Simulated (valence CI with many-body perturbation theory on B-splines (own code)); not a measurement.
Values are calculated unless marked as measured or tabulated.
Ladder of approximations for Po IV

Method: relativistic CI+MBPT: three valence electrons over a frozen Dirac-Fock core [Xe] 4f14 5d10, a basis of 11 s, 11 p, 9 d, 7 f, 5 g, 2 h, 1 i functions for each j, with the one-electron correlation potential Σ1 (screened to all orders), the two-electron term Σ2, the three-electron term Σ3, Breit, model QED; selected single and double excitations, second order for the rest, scaled by the run's own slope (own B-spline code, finite nucleus).

No measured levels were compared; by estimate levels hold to about 250 cm⁻¹ or 0.2 % of their energy and the worst to 1 %, as in measured heavy ions of charge 2 to 7; those with d or f electrons hold less well. Core correlation moves these levels by up to 10000 cm⁻¹, and in measured spectra 5 to 20 % of such shifts remained as error; rates that hang on mixing are uncertain with them. The list stops below the first excitations out of the core.

Each rung adds one term. CI alone is the Dirac-Coulomb CI over the frozen core; QED comes last and gives the full result, which names the levels. Energies are above 6s2 6p 2P°_1/2 on the same rung, in cm⁻¹. A blank means that the level has no clear partner on that rung.

Names give the largest LS component (configuration and term), which can be under half, so a name can repeat, a term be missing and a line seem to break the LS rules; names also repeat where a configuration has a term twice. Letters in brackets count levels of one name in rising energy.

| Level | CI alone | Σ1 | Σ2 | Σ3 | Breit | QED | Full |
| --- | --- | --- | --- | --- | --- | --- | --- |
| 6s2 6p 2P°_3/2 | 26176 | +2135 | +316 | +23 | -309 | +21 | 28362 |
| 6s 6p2 4P_1/2 | 75479 | +3029 | +3841 | -130 | +125 | -467 | 81877 |
| 6s 6p2 4P_3/2 | 91419 | +4565 | +4702 | -18 | -128 | -451 | 100090 |
| 6s 6p2 4P_5/2 | 99720 | +5037 | +3830 | -22 | -172 | -433 | 107961 |
| 6s 6p2 2D_3/2 | 110993 | +5950 | +2077 | -8.2 | -228 | -356 | 118427 |
| 6s 6p2 2P_1/2 |  |  | -3081 | -157 | -107 | -432 | 128442 |
| 6s2 6d 2D_5/2 [a] | 121452 | +7387 | +2686 | +33 | -467 | -222 | 130869 |
| 6s2 7s 2S_1/2 |  |  | -2359 | -77 | -386 | +140 | 134083 |
| 6s2 6d 2D_3/2 | 133596 | +7632 | -3010 | -98 | -368 | -95 | 137658 |
| 6s2 6d 2D_5/2 [b] | 140736 | +7858 | -2106 | -81 | -426 | -214 | 145767 |
| 6s 6p2 2S_1/2 | 153238 | +7377 | -580 | -245 | -436 | -416 | 158938 |
| 6s 6p2 2P_3/2 | 157201 | +7499 | -3911 | -185 | -440 | -400 | 159764 |
| 6s2 7p 2P°_1/2 | 155790 | +9133 | -2185 | -72 | -335 | +36 | 162366 |
| 6s2 7p 2P°_3/2 | 163280 | +9374 | -2042 | -72 | -414 | +42 | 170168 |
| 5f 6s2 2F°_7/2 | 166478 | +7894 | -2339 | -33 | -562 | -7.6 | 171431 |
| 5f 6s2 2F°_5/2 | 166698 | +7735 | -2329 | -40 | -553 | -7.9 | 171503 |

The middle columns are the shifts that each term adds.

How does the ionisation energy move along the ladder, and which term matters most?

CI alone 36.471, + Σ1 37.890, + Σ2 37.562, + Σ3 37.552, + Breit 37.494, + QED 37.501 eV. The largest step is Σ1, 1.419 eV. NIST lists 36 ± 1.7 eV (theoretical).

The run behind this took 1.9 min of wall time on one thread of Intel Xeon at 2.3 GHz. The host was shared with other jobs.
